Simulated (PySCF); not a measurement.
Members of one series of related molecules.

All values: PBE0/pcSseg-1 (PySCF) at GFN2-xTB geometries, gas phase, one conformer each.

Question: Rank by dipole moment, lowest first.
A. `[CH3:1][CH2:2][CH2:3][C@@H:4]([CH2:5][CH3:6])[C:7](=[O:8])[Cl:9]` with C1–C2–C3–C4 -177°, C2–C3–C4–C5 175°, C3–C4–C5–C6 -175°, C3–C4–C7–O8 -61°
B. `[CH3:1][CH2:2][C@@H:3]([CH2:4][F:5])[C:6](=[O:7])[Cl:8]` with C1–C2–C3–C4 172°, C2–C3–C4–F5 -67°, C2–C3–C6–O7 114°
C. `[CH3:1][CH2:2][C@H:3]([CH2:4][C:5]([F:6])([F:7])[F:8])[C:9](=[O:10])[Cl:11]` with C1–C2–C3–C4 -177°, C2–C3–C4–C5 167°, C2–C3–C9–O10 73°

Answer: B (1.50 D), A (3.02 D), C (3.83 D).

All values together:

```json
{"SMILES": "CC[C@H](CC(F)(F)F)C(=O)Cl", "formula": "C6H8ClF3O", "μ (D)": "3.83", "HOMO (eV)": "-8.71", "LUMO (eV)": "-1.27", "lowest IAO charge (e)": "-0.422 (C)", "highest IAO charge (e)": "+0.809 (C)", "lowest Hirshfeld charge (e)": "-0.194 (O)", "highest Hirshfeld charge (e)": "+0.261 (C)"}
{"SMILES": "CCC(CC)C(=O)Cl", "formula": "C6H11ClO", "μ (D)": "3.04", "HOMO (eV)": "-8.41", "LUMO (eV)": "-1.03", "lowest IAO charge (e)": "-0.421 (C)", "highest IAO charge (e)": "+0.367 (C)", "lowest Hirshfeld charge (e)": "-0.192 (O)", "highest Hirshfeld charge (e)": "+0.196 (C)"}
{"SMILES": "CC[C@@H](CF)C(=O)Cl", "formula": "C5H8ClFO", "μ (D)": "1.50", "HOMO (eV)": "-8.65", "LUMO (eV)": "-1.31", "lowest IAO charge (e)": "-0.421 (C)", "highest IAO charge (e)": "+0.364 (C)", "lowest Hirshfeld charge (e)": "-0.194 (O)", "highest Hirshfeld charge (e)": "+0.193 (C)"}
{"SMILES": "CCC[C@@H](CC)C(=O)Cl", "formula": "C7H13ClO", "μ (D)": "3.02", "HOMO (eV)": "-8.40", "LUMO (eV)": "-1.00", "lowest IAO charge (e)": "-0.421 (C)", "highest IAO charge (e)": "+0.368 (C)", "lowest Hirshfeld charge (e)": "-0.193 (O)", "highest Hirshfeld charge (e)": "+0.196 (C)"}
```

Conformers: `[CH3:1][CH2:2][C@H:3]([CH2:4][C:5]([F:6])([F:7])[F:8])[C:9](=[O:10])[Cl:11]` with C1–C2–C3–C4 -177°, C2–C3–C4–C5 167°, C2–C3–C9–O10 73°; `[CH3:1][CH2:2][CH:3]([CH2:4][CH3:5])[C:6](=[O:7])[Cl:8]` with C1–C2–C3–C4 -174°, C2–C3–C4–C5 174°, C2–C3–C6–O7 61°; `[CH3:1][CH2:2][C@@H:3]([CH2:4][F:5])[C:6](=[O:7])[Cl:8]` with C1–C2–C3–C4 172°, C2–C3–C4–F5 -67°, C2–C3–C6–O7 114°; `[CH3:1][CH2:2][CH2:3][C@@H:4]([CH2:5][CH3:6])[C:7](=[O:8])[Cl:9]` with C1–C2–C3–C4 -177°, C2–C3–C4–C5 175°, C3–C4–C5–C6 -175°, C3–C4–C7–O8 -61°.

Run times: 4 timed runs behind this (PBE0/pcSseg-1 NMR shielding; inputs of 16 to 22 atoms) took 29 to 65 s of wall time each, on one thread of Arm Neoverse V1 (where recorded). Some hosts were shared with other jobs.
